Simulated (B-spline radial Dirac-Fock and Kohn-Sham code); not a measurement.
The computed values come from a radial finite-basis atomic code: Dirac-Fock ΔSCF + Breit + QED. Free neutral atoms.

**Question.** Order these X-ray lines by photon energy, lowest first.
A. Bk Mβ
B. Cs Lα1
C. Cs Lγ3
D. Ba Lη
E. Co Kβ1
F. Tb Lα2

**Answer.** A (3842.5 eV), B (4286.8 eV), D (4329.0 eV), C (5550.4 eV), F (6240.7 eV), E (7646.7 eV).
